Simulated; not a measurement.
`[NH2][AlH][O]CF` + `C#C[SiH2]S` → `[NH2][AlH][SiH2]S` + `C#COCF`  (formal exchange of groups at the Al–O bond)

Program: an electronic-structure code. Geometries: PBE0-D4/def2-TZVP. ΔE: electronic, gas phase. CBS: MP2 limit from def2 TZ/QZ plus the TZ coupled-cluster correction, frozen cores. One conformer a species, not always the lowest.

`[NH2][AlH][O]CF`:

Z-matrix (Å, degrees):
```
C
F 1 1.393
O 1 1.351 2 111.1
H 1 1.096 2 106.2 3 -121.0
H 1 1.096 2 106.2 3 121.0
Al 3 1.704 1 136.0 2 -0.3
N 6 1.757 3 121.5 1 0.1
H 6 1.571 3 115.9 1 -179.9
H 7 1.006 6 125.1 3 -180.0
H 7 1.007 6 123.7 3 0.1
```

`C#C[SiH2]S`:

Cartesian coordinates in Å:
```
C -1.375 0.434 -1.868
C -0.643 0.367 -0.912
Si 0.461 0.261 0.529
S 0.502 -1.802 1.075
H -2.023 0.492 -2.713
H -0.075 1.102 1.627
H 1.811 0.750 0.157
H 1.342 -1.603 2.106
```

`[NH2][AlH][SiH2]S`:

```xyz
10

N     0.507    1.397    1.789
Al   -0.146    0.989    0.199
Si    0.413   -1.160   -0.830
S    -1.448   -2.082   -1.430
H     1.132    0.814    2.322
H     0.294    2.238    2.301
H    -1.140    2.018   -0.488
H     1.355   -1.086   -1.986
H     0.989   -2.150    0.123
H    -1.956   -0.978   -2.002
```

`C#COCF`:

Cartesian coordinates in Å:
```
C -1.495 0.483 1.390
C -0.883 -0.151 0.577
O -0.231 -0.847 -0.299
C 0.926 -0.193 -0.802
F 1.474 -1.041 -1.687
H -2.052 1.029 2.111
H 0.632 0.731 -1.308
H 1.627 -0.011 0.019
```

| species | CCSD(T)/CBS(def2) energy (Eh) |
| --- | --- |
| `[NH2][AlH][O]CF` | -512.82926 |
| `C#C[SiH2]S` | -765.33192 |
| `[NH2][AlH][SiH2]S` | -987.23891 |
| `C#COCF` | -290.81386 |

Q: Work out ΔE.

A: ΔE = (-987.23891) + (-290.81386) − (-512.82926) − (-765.33192) = 0.10841 Eh = +2.95 eV.

Largest T1 diagnostic among the species: 0.013.

Leaving LDA and LC-ωPBE aside and taking each functional with its dispersion term where it has one, the values, not all of them listed here, spread over 0.43 eV, from PBE-D4 to BHLYP-D4. LDA lies −0.06 eV from PBE without D4. At CCSD(T), def2-SVP lies −0.21 eV from the extrapolated value and def2-TZVPP −0.05 eV.

Wall-clock times of runs on species here (8 to 10 atoms): PBE-D4/def2-TZVPP single point (4 runs), 1.4 to 3.1 s each; LC-wPBE/def2-TZVPP single point (4 runs), 1.3 to 3.5 s each; PBE0-D4/def2-TZVPP single point (4 runs), 1.2 to 3.9 s each; BHLYP-D4/def2-TZVPP single point (4 runs), 1.3 to 4.3 s each; CCSD(T)/def2-TZVPP single point (4 runs), 30 s to 2.1 min each; PBE0-D4/def2-TZVP vibrational analysis (4 runs), 64 s to 2.7 min each. They ran on 2 to 4 threads of various Arm Neoverse and Intel Xeon processors. The hosts were shared, and the program was a development build.
